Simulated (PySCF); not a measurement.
Isomers of CH7B2N. Isolated molecules, 0 K electronic values unless said otherwise. One relaxed conformer stands for each flexible species; it need not be the lowest. Strings in code marks are SMILES. Quantity: electronic energy of isomers of CH7B2N relative to `BNBC` (H–B–N–B torsion 0°, B–N–B–C torsion 180°). Level 1: PBE-D3(BJ)/def2-TZVP // B3LYP-D3(BJ)/def2-TZVP (PySCF). Level 2: ωB97X-D3(BJ)/def2-TZVP // B3LYP-D3(BJ)/def2-TZVP (PySCF).

```csv
case,level 1 (kcal/mol),level 2 (kcal/mol)
`BCBN`,20.6,withheld
"`BN(B)C` (H–B–N–C torsion -180°, C–N–B–H torsion 180°)",20.6,19.7
`BCNB`,42.2,43.1
`BC(B)N`,72.6,74.5
`BBCN`,80.8,82.7
```

Q: Fit level 2 = a + b·x to the 4 complete rows by least squares, with x = level 1 in kcal/mol. Give a, b and the rms residual, and predict the withheld value.

A: Means of the 4 rows: x̄ = 54.05, ȳ = 55 kcal/mol. Σ(x − x̄)² = 2319 and Σ(x − x̄)(y − ȳ) = 2424.5, so b = 1.045 and a = ȳ − b·x̄ = -1.48 kcal/mol. The rms residual is 0.33 kcal/mol. At x = 20.6 the line gives 20.0 kcal/mol. The run for `BCBN` gave 21.8 kcal/mol, so the line is off by 1.8 kcal/mol, more than twice the rms residual.

Codes: PySCF.
